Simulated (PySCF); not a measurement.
Ligand exchange on a metal centre used in film growth or etching (Zn CH3-OCH3). Isolated molecules, 0 K electronic values unless said otherwise. One relaxed conformer stands for each flexible species; it need not be the lowest.

The numbers are results of B3LYP-D3(BJ)/def2-TZVP // PBE-D3(BJ)/def2-SVP run with PySCF, not measurements. B3LYP has the VWN-RPA correlation part, as in Gaussian. 

```tsv
species	coordination number	mean distance from the central atom to its bonded neighbours (Å)	charge on the central atom (Mulliken) (e)	LUMO (eV)
0 of 2 CH3 replaced by OCH3	2	1.947	0.39	-0.10
1 of 2 CH3 replaced by OCH3 ([Zn(CH3)(OCH3)])	2	1.859	0.47	-0.64
2 of 2 CH3 replaced by OCH3 ([Zn(OCH3)2])	2	1.782	0.59	-1.51
```
